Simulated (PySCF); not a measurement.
## Correlation energy of No²⁺ (nobelium, charge +2)

[Rn] 5f13 7s1, high-spin 3F determinant (an excited configuration). Calculation: PySCF 2.14, in cc-pVDZ-X2C (9s8p6d4f1g, 100 functions); scalar relativity by spin-free X2C-1e. Frozen: [Xe] 4f14 5d10; 22 electrons correlated.

```csv
level,correlation energy (mhartree)
CCSD,-767.46
(T),-15.41
CCSD(T),-782.87
```

Diagnostics: T1 = 0.0065, D1 = 0.0246, largest double amplitude 0.017.

**Question.** Is a single reference adequate?

**Answer.** Yes, within this model without spin-orbit coupling: T1 lies below 0.03 and no double amplitude reaches 0.07.
